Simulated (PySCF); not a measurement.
Isomers of C7H4F2O.

All values: CAM-B3LYP/def2-SVPD (PySCF) at GFN2-xTB geometries, gas phase, one conformer each. Core orbitals are frozen in the response; Δα² is half the sum of the squared differences of the principal polarisabilities.

Question: Rank by polarisability anisotropy Δα, lowest first.
A. `[CH:1]#[C:2][C:3]#[C:4]/[CH:5]=[CH:6]\[O:7][CH:8]([F:9])[F:10]` with C5–C6–O7–C8 -3°, C6–O7–C8–F9 -165°
B. `[O:1]=[C:2]([F:3])[c:4]1[cH:5][cH:6][cH:7][c:8]([F:9])[cH:10]1` with O1–C2–C4–C5 0°
C. `[CH:1]#[C:2][C@H:3]([c:4]1[cH:5][c:6]1=[O:7])[CH:8]([F:9])[F:10]` with C2–C3–C4–C5 -123°, C2–C3–C8–F9 69°
D. `C1(=O)C=C(F)C(C(=C1)F)=C`
E. `C=C1C=CC(=O)C(F)=C1F`

Answer: C (4.14 Å³), B (8.20 Å³), D (13.24 Å³), E (13.60 Å³), A (15.21 Å³).

Question: Rank by dipole moment, highest first.
A. `C=C1C=CC(=O)C(F)=C1F`
B. `[CH:1]#[C:2][C:3]#[C:4]/[CH:5]=[CH:6]\[O:7][CH:8]([F:9])[F:10]` with C5–C6–O7–C8 -3°, C6–O7–C8–F9 -165°
C. `[O:1]=[C:2]([F:3])[c:4]1[cH:5][cH:6][cH:7][c:8]([F:9])[cH:10]1` with O1–C2–C4–C5 0°
D. `C=C1C(F)=CC(=O)C=C1F`
E. `[CH:1]#[C:2][C@H:3]([c:4]1[cH:5][c:6]1=[O:7])[CH:8]([F:9])[F:10]` with C2–C3–C4–C5 -123°, C2–C3–C8–F9 69°

Answer: A (5.73 D), E (4.08 D), D (3.81 D), C (3.32 D), B (2.45 D).

Question: Rank by HOMO energy, highest first.
A. `C=C1C=CC(=O)C(F)=C1F`
B. `[CH:1]#[C:2][C:3]#[C:4]/[CH:5]=[CH:6]\[O:7][CH:8]([F:9])[F:10]` with C5–C6–O7–C8 -3°, C6–O7–C8–F9 -165°
C. `C1(C(=C)C(=CC(=O)C=1)F)F`
D. `[O:1]=[C:2]([F:3])[c:4]1[cH:5][cH:6][cH:7][c:8]([F:9])[cH:10]1` with O1–C2–C4–C5 0°
E. `[CH:1]#[C:2][C@H:3]([c:4]1[cH:5][c:6]1=[O:7])[CH:8]([F:9])[F:10]` with C2–C3–C4–C5 -123°, C2–C3–C8–F9 69°

Answer: B (-8.15 eV), E (-8.50 eV), A (-8.84 eV), C (-9.01 eV), D (-9.22 eV).

All values together:

```json
{"SMILES": "C=C1C=CC(=O)C(F)=C1F", "μ (D)": "5.73", "HOMO (eV)": "-8.84", "LUMO (eV)": "-2.18", "α (Å³)": "13.77", "Δα (Å³)": "13.60"}
{"SMILES": "C=C1C(F)=CC(=O)C=C1F", "μ (D)": "3.81", "HOMO (eV)": "-9.01", "LUMO (eV)": "-2.16", "α (Å³)": "13.58", "Δα (Å³)": "13.24"}
{"SMILES": "O=C(F)c1cccc(F)c1", "μ (D)": "3.32", "HOMO (eV)": "-9.22", "LUMO (eV)": "-1.27", "α (Å³)": "12.26", "Δα (Å³)": "8.20"}
{"SMILES": "C#CC#C/C=C\\OC(F)F", "μ (D)": "2.45", "HOMO (eV)": "-8.15", "LUMO (eV)": "-0.75", "α (Å³)": "14.65", "Δα (Å³)": "15.21"}
{"SMILES": "C#C[C@H](c1cc1=O)C(F)F", "μ (D)": "4.08", "HOMO (eV)": "-8.50", "LUMO (eV)": "-0.11", "α (Å³)": "11.72", "Δα (Å³)": "4.14"}
```

Conformers: `[O:1]=[C:2]([F:3])[c:4]1[cH:5][cH:6][cH:7][c:8]([F:9])[cH:10]1` with O1–C2–C4–C5 0°; `[CH:1]#[C:2][C:3]#[C:4]/[CH:5]=[CH:6]\[O:7][CH:8]([F:9])[F:10]` with C5–C6–O7–C8 -3°, C6–O7–C8–F9 -165°; `[CH:1]#[C:2][C@H:3]([c:4]1[cH:5][c:6]1=[O:7])[CH:8]([F:9])[F:10]` with C2–C3–C4–C5 -123°, C2–C3–C8–F9 69°.

Cost: 5 timed runs behind this (TDDFT CAM-B3LYP/def2-SVPD; inputs of 14 atoms) needed 53 s to 2.8 min of wall time each (median 77 s), on one thread of Arm Neoverse V2 or Intel Xeon Platinum 8375C (where recorded). Some hosts were shared, so the times are rough.
